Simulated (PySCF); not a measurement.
Checking a proposed structure

A compound C3H5BO2 gives the data below (simulated from a calculation) and was assigned the structure `OB(O)C1C=C1`.

13C{1H} NMR (computed): δ 186.2 (CH, 2C), 101.7 (CH).

1H NMR (500 MHz, computed): δ 7.46 (d, J = 4.0 Hz, 2H), 4.95 (t, J = 4.0 Hz, 1H), 4.27 (br, 2H).

Computed data (PySCF 2.14.0 with density-fitted response routines): GIAO PBE0/pcSseg-1 shieldings, structure optimised with PBE0-D3(BJ)/def2-SVP, B3LYP/pcJ-1 coupling constants (spin–dipole term only in couplings to heteroatoms). Gas phase, non-relativistic Hamiltonian, one averaged value for each set of equivalent atoms, single conformer.

Shifts are taken against calculated references (same method and geometry level): 1H (σ = 31.27 ppm), 13C (σ = 184.41 ppm) against TMS.

**Question.** Compare with the shifts computed for the proposed structure, pairing carbons in order of shift.

**Answer.** Atoms are numbered as in `[OH:1][B:2]([OH:3])[CH:4]1[CH:5]=[CH:6]1`; H(Xn) means a hydrogen on atom n.

```json
{"atom": "C5", "computed for proposal": "117.8", "given list": "186.2", "difference": "-68.4"}
{"atom": "C6", "computed for proposal": "117.8", "given list": "186.2", "difference": "-68.4"}
{"atom": "C4", "computed for proposal": "3.7", "given list": "101.7", "difference": "-98.0"}
```

The rms difference is 79.5 ppm and the largest -98.0 ppm at C4 (three-membered-ring carbon). The proposal doesn't fit.

**Question.** Which isomer fits?

**Answer.** `InChI=1S/C3H5BO2/c1-2-5-4-6-3-1/h1-3H,4H2`.

- δC 186.2: alkene carbon bearing oxygen; an sp2 carbon further deshielded by the attached heteroatom.
- δC 101.7: β carbon of an enol-ether or enamine type C=C; the O or N lone pair pushes π density onto this β carbon and shields it.
- δH 7.46: hydrogen on an alkene carbon bearing oxygen; attached to an sp2 carbon and in the plane of the double bond.
- δH 4.95: hydrogen on a β carbon of an enol-ether or enamine type C=C; lone-pair donation from O or N shields it, upfield of ordinary alkene protons.
- The protons at 7.46 and 4.95 share a coupling of 4.0 Hz (vicinal, cis across C=C).

Other isomers checked: C#CB(O)OC (rms 82.0 ppm).

The data come from this structure; uniqueness wasn't tested.

Hydrogens on boron are broadened and split by 11B (spin 3/2, 80 %) and 10B (spin 3). Splittings below 1 Hz are ignored in the labels, and close J values are merged. Unscaled 3J(H,H) at this level run about 10 % above measured values. Shifts are as computed. Against solution values, carbons near 30 ppm lie about +2 ppm off and those near 130 ppm about +5 ppm. Of 1211 compounds with measured shifts, 218 miss one by over three times the rms of a fit or turn the order of signals round; such compounds aren't used in these exercises.

Wall times with 11 atoms in the input: PBE0/pcSseg-1 NMR shielding (2 runs), 8.9 to 9.8 s each; B3LYP/pcJ-1 indirect spin-spin coupling, 20 s. They ran on one thread (processor not recorded). Each time covers all that its run computed.
